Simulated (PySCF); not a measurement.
Run record: geometry optimisation, `C=CC[Si@@H](F)Br`.

Method: PBE0-D3(BJ)/def2-SVP geometry optimisation, gas phase (PySCF 2.14.0). Start geometry: GFN2-xTB. The input is one job of a driver script: a line of settings, then coordinates in Å.

Command:
```bash
OMP_NUM_THREADS=1 python probes_run.py task.json out
```

Input:
```
{"job": {"xc": "PBE0", "basis": "def2-SVP", "d3": "d3bj", "grid": 1, "shake": 0.01, "kind": "geom"}, "charge": 0, "multiplicity": 1}
C      2.075750    -0.143360    -0.354250
C      0.973890     0.541390     0.018660
C     -0.167910    -0.056420     0.787260
Si    -1.648970    -0.299100    -0.287640
F     -2.857730    -0.913360     0.620830
Br    -2.447000     1.652040    -0.971860
H      2.850340     0.346220    -0.926740
H      2.214920    -1.151110    -0.112800
H      0.856810     1.592960    -0.228220
H     -0.404990     0.597610     1.645620
H      0.148640    -1.019350     1.219720
H     -1.554060    -1.175790    -1.419620
```

Output:
```
step   0  E = -3080.29241394  max force = 0.045746
step   1  E = -3080.29709153  max force = 0.009354
step   2  E = -3080.29767231  max force = 0.002808
step   3  E = -3080.29759243  max force = 0.003539
step   4  E = -3080.29772646  max force = 0.001092
step   5  E = -3080.29774142  max force = 0.000175
optimisation converged
```

Energies in Eh; «max force» is the largest Cartesian gradient component in Eh/bohr.

Problem. How much energy does the optimisation release, in kcal/mol?

Solution. E(step 0) − E(last step) = 0.005327 Eh, which is 3.3 kcal/mol.

In short: final energy -3080.29774 Eh after 5 steps; dipole 1.92 D.

Problem. Where do the atoms end?

Solution. 0.077 Å rms from the input after alignment:
```
atom  x, y, z in Å
C1     1.9944   -0.1801   -0.5335
C2     0.9903    0.5180    0.0020
C3    -0.1089   -0.0573    0.8368
Si4   -1.6849   -0.2357   -0.1479
F5    -2.8509   -0.8335    0.8088
Br6   -2.3470    1.7586   -0.8522
H7     2.7481    0.3020   -1.1607
H8     2.1048   -1.2555   -0.3588
H9     0.9215    1.5924   -0.2068
H10   -0.3317    0.5746    1.7134
H11    0.1537   -1.0626    1.2094
H12   -1.5543   -1.1361   -1.3186
```

Problem. How long does this job take on Arm Neoverse V1, one thread (shared host)? And the peak memory of the process?

Solution. About 55 s, with 0.53 GiB resident at the peak, the Python interpreter and its libraries included.
Labels such as C1 count atoms from 1, the log's own numbers from 0.
